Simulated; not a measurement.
Isoelectronic series with 32 electrons, all held in the configuration [Ar] 3d10 4s2 4p2, which need not be the ground one along the series. Method: Dirac Kohn-Sham, PBE, spin-unpolarised, spherical densities, finite nucleus; open shells are shared between the two j in proportion to 2j + 1; Fermi nuclear charge, rms radius of each element as measured or else 0.836 A^(1/3) + 0.57 fm; computed with a radial shooting solver on a logarithmic mesh with Libxc functionals. Total energies (hartree) and mean radii <r> (bohr) (* marks an orbital that is empty in some or all of the ions):

ion,E (hartree),4d3/2*,4p3/2,4p1/2
Re43+,-15484.0542,0.3906,0.4040,0.3841
Bi51+,-19623.4377,0.3364,0.3510,0.3293
Pa59+,-24404.9122,0.2950,0.3098,0.2860
Es67+,-29922.3220,0.2622,0.2768,0.2505
Bh75+,-36311.8465,0.2355,0.2497,0.2205
Mc83+,-43778.4207,0.2133,0.2270,0.1942

Time and hardware: 6 timed runs behind this took 0.13 s of wall time each, on one thread (processor not recorded).
